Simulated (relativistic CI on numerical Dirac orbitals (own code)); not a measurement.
**What each ingredient does to the levels of Es²⁶⁺**

Base calculation: Dirac-Coulomb-Breit CI, KLI orbitals optimised for each configuration, QED by a radiative potential, unscaled Slater integrals.

Configurations in the expansion (outside the closed core [Kr] 4d10 4f14): 5s2.5p6.5d5, 5s2.5p6.5d4.5f, 5s2.5p5.5d6, 5s2.5p6.5d4.6s, 5s2.5p6.5d4.5g, 5s.5p6.5d6, 5s2.5p5.5d5.5f, 5s2.5p6.5d4.6p, 5s2.5p6.5d3.5f.6s, 5s2.5p5.5d5.5g, 5s.5p6.5d5.5f, 5s2.5p6.5d3.6s.6p, 5s2.5p6.5d4.6d, 5s2.5p6.5d4.7s, 5s2.5p6.5d3.6s2, 5s2.5p6.5d2.5f.6s2, 5s2.5p6.5d2.5g.6s2, 5s2.5p5.5d3.5f.6s2, 5p6.5d7, 5p5.5d8, 5p5.5d7.5f. Double excitations out of closed p, d and f shells are left out; levels of such configurations are missing from the list, as are those of other unlisted configurations, and high levels can miss mixing partners. These lack a partner that the ground configuration has and come out too high: 5s2.5p5.5d5.5g.

Variants: (1) P86 correlation estimate; (2) QED terms removed; (3) only the first configuration. Shifts of the energy above 5s2.5p6.5d5 4P_5/2, in cm⁻¹, for the lowest level and the first level of each name with at least 55 % of one term (blank where a level changes its place among those of its configuration and J or its character, or is not in the variant):

| Level | Base | Δ(1) | Δ(2) | Δ(3) |
| --- | --- | --- | --- | --- |
| 5s2.5p6.5d5 4P_5/2 | 0 | 0 | 0 | 0 |
| 5s2.5p6.5d5 2D_3/2 | 204193 | +5 | -307 | -1617 |
| 5s2.5p6.5d5 4G_9/2 | 263853 | +9 | -563 | +3749 |
| 5s2.5p6.5d5 2I_13/2 | 272179 | +10 | -568 | +5454 |
| 5s2.5p6.5d5 4D_1/2 | 272214 | +9 | -568 | +2197 |
| 5s2.5p6.5d5 2G_7/2 | 296558 | +15 | -565 | +4133 |
| 5s2.5p6.5d5 4F_5/2 | 302395 | +7 | -568 | +5 |
| 5s2.5p6.5d5 2P_3/2 | 366012 | +24 | -559 | +3183 |
| 5s2.5p5.5d6 4H°_13/2 | 1241320 | +1013 | +1137 |  |
| 5s2.5p5.5d6 4I°_15/2 | 1267153 | +1014 | +1147 |  |

At this charge energies of transitions that change n are usually good to better than 1 %, and those within a shell (Δn = 0) to a few per cent. Terms inside the open d or f shell come out 10 to 20 % too wide with unscaled integrals.

Ionisation energy from the two ground configurations alone: base 737.569 eV; P86 correlation estimate 739.503 eV. The NIST ASD value (theoretical) is 738 eV.

LS names give the leading component of a level, which can be under half, so a name can repeat, a term be missing and a line seem to break the LS rules.

Time and hardware: 4 timed runs behind this took 0.15 to 27 s of wall time each, on one thread of Arm Neoverse N1. The hosts were shared, so the times are rough.
